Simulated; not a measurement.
Correcting a cheap level on molecular compounds of Zr

The vertical ionisation energy (cation less neutral) in eV of 7 molecular compounds of Zr: x at PBE0-D4/def2-TZVPP, y at CCSD(T)/def2-TZVPP. Shapes, held fixed at every level: PBE0-D4/def2-TZVP. Flexible molecules stand in one conformer, not always the lowest. Programs: an electronic-structure code.

```
                                     molecule  x (eV)  y (eV)
C2H7FO2SeZr (SMILES C[O][Zr]([OH])([F])[Se]C)    8.38    8.40
 C2H6F2INZr (SMILES C[N](C)[Zr]([F])([F])[I])    8.78    9.05
                              Zr(CH3)(NH2)2Cl    9.21       ?
 CH3ClF2SeZr (SMILES C[Se][Zr]([F])([F])[Cl])    9.29    9.32
                                Zr(CH3)(OH)I2    9.35    9.63
                                      Zr(SH)4    9.51    9.85
 C8H4Zr (SMILES C#[C][Zr]([C]#C)([C]#C)[C]#C)    9.68   10.46
```

Task: Fit y = c + s·x to the known rows and predict y for Zr(CH3)(NH2)2Cl.

Result: 
1. Means of the 6 rows: x = 9.1650, y = 9.452.
2. Σ(Δx)² = 1.1985, Σ(Δx·Δy) = 1.6534, so the slope is 1.6534/1.1985 = 1.3796.
3. Intercept: 9.452 − (1.3796) × 9.1650 = -3.192. The largest residual of the fit is 0.30.
4. Zr(CH3)(NH2)2Cl: -3.192 + 1.3796 × 9.21 = 9.51 eV.

CCSD(T)/def2-TZVPP gives 9.60 eV, so the prediction is off by -0.09 eV, within the largest residual. Uncorrected, PBE0-D4/def2-TZVPP misses Zr(CH3)(NH2)2Cl by -0.39 eV, and the other rows by 0.29 on average. The line removes about 75 % of this miss. Left out in turn, the other rows are missed by 0.22 eV on average, hardly better than no correction. Cations run unrestricted. For atoms past krypton def2 sets carry core potentials with scalar relativity. Relativity is left out for Se. Outer-core shells of I, Se, Zr are correlated, in sets that cover them unevenly.

Wall times with 9 to 14 atoms in the input: PBE0-D4/def2-TZVPP single point (7 runs), 2.1 to 9 s each; CCSD(T)/def2-TZVPP single point (7 runs), 4.5 to 50 s each. They ran on one NVIDIA H100 GPU, with 2 threads of AMD EPYC 7R13 (where recorded). Launch command of the longest: `dft run in.yaml --threads 2 --pin off --events-out ev --progress --plain --max-ram 22528MiB --backend cuda --devices 0, --max-vram 18GiB`. Each time covers all that its run computed. Some hosts and some GPUs were shared, and the program was a development build.
